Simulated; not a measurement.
Program: an electronic-structure code.

Input file:

```yaml
crystal:
  periodic: [false, false, false]
  atoms:
    - { symbol: In, position_ang: [-0.147068, -0.266782, 0.035208] }
    - { symbol: O, position_ang: [-0.025469, -0.539216, 2.006172] }
    - { symbol: H, position_ang: [-0.90036, -0.57273, 2.412237] }
    - { symbol: O, position_ang: [1.462464, -0.339402, -1.119385] }
    - { symbol: H, position_ang: [2.24816, -0.540864, -0.595737] }
    - { symbol: Cl, position_ang: [-2.2339, 0.039927, -0.966367] }
    - { symbol: H, position_ang: [0.253707, 2.437809, 0.781258] }
    - { symbol: H, position_ang: [0.229566, 1.997655, 1.405516] }
basis:
  gaussian: { orbitals: def2-SVP }
hamiltonian:
  xc: pbe0
neb:
  order_check: false
  images: 9
  f_tol: 0.03
  max_iterations: 8
  final_atoms:
    - { symbol: In, position_ang: [0.25927291, 0.8498533, -0.22535648] }
    - { symbol: O, position_ang: [-0.04379665, 0.13119663, 2.01012056] }
    - { symbol: H, position_ang: [-0.88911694, -0.31950842, 1.82430522] }
    - { symbol: O, position_ang: [1.81667648, -0.22892338, -0.84203892] }
    - { symbol: H, position_ang: [1.56826128, -1.14637344, -1.00558912] }
    - { symbol: Cl, position_ang: [-1.79985684, -0.40052431, -0.4208197] }
    - { symbol: H, position_ang: [0.20403152, 2.54863369, -0.08119954] }
  initial_path: idpp
```

Command:

```bash
$ dft run input.yaml --threads 2 --pin off --max-ram 3072MiB --backend cpu --events-out ev --progress --plain --runs-dir out
```

Task: Does this input run?

Result: The program refused the input.

```
Error: invalid value for `neb.final_atoms`: lists 7 atoms but crystal.atoms has 8 — the final endpoint must contain the same atoms in the same order
```

Run time: the PBE0/def2-SVP path search behind this (8 atoms in its input) lasted 0.03 s of wall time on 2 threads of Arm Neoverse V1. The host was shared with other jobs. The program was a development build.
